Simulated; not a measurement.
Molecule: CAu, charge 0, multiplicity 2. The spin state was set by rule; other spins were not relaxed. SMILES: [C][Au]
Structure (B3LYP-D3(BJ)/def2-TZVP minimum search):
```
Au
C 1 1.8805
```
Charge 0, spin multiplicity 2.

Property: vertical electron affinity (to the triplet state of charge -1; a negative value means that the extra electron is unbound and the number depends on the basis; each state is the SCF solution reached for its spin; the UHF <S^2> is 2.45 for the triplet (pure: 2.00) and 1.33 for the doublet (pure: 0.75); for the triplet T1 is 0.077; for the doublet T1 is 0.091), in eV. Cores are frozen in the correlated levels unless marked. UHF or UKS for open shells. Spin-orbit coupling is left out. The frozen core is the preceding noble-gas configuration, with the filled d and f shells of earlier blocks. In def2 rows, elements after Kr have scalar-relativistic effective core potentials. Anions need diffuse functions: def2-D sets add few. 

```tsv
level	program	vertical electron affinity (eV)
PBE/def2-TZVPD	unnamed code	1.76
r2SCAN/def2-TZVPD	unnamed code	1.85
PBE0/def2-TZVPD	unnamed code	?
CAM-B3LYP/def2-TZVPD	unnamed code	1.76
wB97M-V/def2-TZVPD	unnamed code	1.61
wB97X-V/def2-TZVPD	unnamed code	1.57
wB97X/def2-TZVPD	unnamed code	1.70
CCSD/def2-SVPD	unnamed code	?
CCSD/def2-TZVPPD	unnamed code	1.57
CCSD/def2-QZVPPD	unnamed code	?
```

Question: What belongs in the gaps?

Answer: 
- PBE0/def2-TZVPD, vertical electron affinity (eV): 1.75
- CCSD/def2-SVPD, vertical electron affinity (eV): 1.48
- CCSD/def2-QZVPPD, vertical electron affinity (eV): 1.64
